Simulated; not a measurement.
A made-up structure of C2H6BN, closed shell:

```
10
angstrom
B -0.8409 0.3989 -1.3359
C -0.1354 0.3144 -0.1390
C 0.1070 -1.1182 0.2657
N 0.3154 1.2597 0.7960
H -1.5071 0.3534 -2.3024
H -0.0442 1.6835 1.6513
H 1.1828 -1.3227 0.3373
H -0.3072 -1.8316 -0.4528
H 1.2480 1.0512 1.1309
H 0.2873 2.2102 0.4589
```

It is relaxed with PBE-D4/def2-SVP and then PBE0-D4/def2-TZVP. Atoms count as bonded within 1.22 times the sum of their covalent radii (H–H: 0.88 Å). The end point is not checked to be a true minimum.

Does its bonding change? (A judgement: the text doesn't fix the answer.)

By the calculation: Yes. Formed: B1–C3; broken: none.

Where it ends: The first stage lowers the energy by 2.49 eV in 12 steps. It ends as C₂H₆BN ([NH3][C]1[BH][CH2]1):
```csv
atom,x (Å),y (Å),z (Å)
B1,-0.5830,0.0603,-1.3188
C2,-0.0621,0.4658,-0.1033
C3,0.0328,-0.9930,-0.2110
N4,0.3354,1.4179,0.9209
H5,-1.0847,0.1706,-2.3877
H6,-0.1337,1.2452,1.8171
H7,0.9987,-1.4798,-0.4004
H8,-0.6413,-1.6423,0.3629
H9,1.3440,1.3895,1.1089
H10,0.0996,2.3645,0.6214
```

Labels in which every atom is bracketed show which atoms are joined, not bond orders.

For scale, one of the runs: PBE0-D4/def2-TZVP relaxation, 160 basis functions, launched by `dft run in.yaml --threads 2 --pin off --events-out ev --progress --plain --max-ram 4352MiB`. The run took about 24 s on 2 CPU threads of an Arm Neoverse V1 (shared host).
